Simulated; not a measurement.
Charge is removed step by step from the 7s level of Th, starting from [Rn] 6d2 7s2. All-electron calculation, scalar-relativistic Kohn-Sham, r2SCAN, spin-unpolarised, spherical densities, finite nucleus; meta-GGA in the generalised Kohn-Sham scheme; Fermi nuclear charge, rms radius 5.7848 fm. Program: a radial shooting solver on a logarithmic mesh with Libxc functionals.

removed (e)  E - E(0) (eV)  eigenvalue (eV)  E minus straight line (eV)
0                    0.000           -4.522                       0.000
0.1                  0.475           -4.987                      -0.214
0.2                  0.997           -5.455                      -0.381
0.3                  1.566           -5.928                      -0.501
0.4                  2.182           -6.403                      -0.573
0.5                  2.846           -6.881                      -0.598
0.6                  3.558           -7.362                      -0.575
0.7                  4.318           -7.845                      -0.504
0.8                  5.126           -8.329                      -0.385
0.9                  5.983           -8.816                      -0.217
1                    6.889           -9.306                       0.000

Removing the whole electron costs 6.889 eV by Delta-SCF, against 4.522 eV from minus the eigenvalue at the starting occupation. Slater's transition state (half an electron removed) gives 6.881 eV. Integrating minus the eigenvalue over the occupation (Janak's theorem) gives 6.892 eV. In this scalar-relativistic scheme the density is built from large components alone, so the theorem holds only approximately. The mean slope of the eigenvalue, de/dn, is 4.78 eV per electron.

Timing: 11 timed runs behind this took 0.18 to 0.2 s of wall time each (median 0.19 s), on one thread (processor not recorded).
